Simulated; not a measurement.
The gradient vanishes at this geometry of [GeCl2]+ (point group C2v).

```xyz
3

Ge    -0.0272     0.1601     1.2071
Cl     0.9788     0.8035    -0.6990
Cl    -0.9516    -0.9635    -0.5082
```
Charge +1, spin multiplicity 2.

Minimum or saddle, according to PBE0/def2-TZVP, unrestricted?

Minimum. Modes (cm⁻¹): 222, 260, 400. Another start of this set ends 13.6 kcal/mol lower at this level (same bonds; that end against this one: Cl–Ge 2.08 against 2.25 Å; sorted bond angles differing by up to 49°, perhaps another electronic state; C2v). At this point <S²> = 0.76.
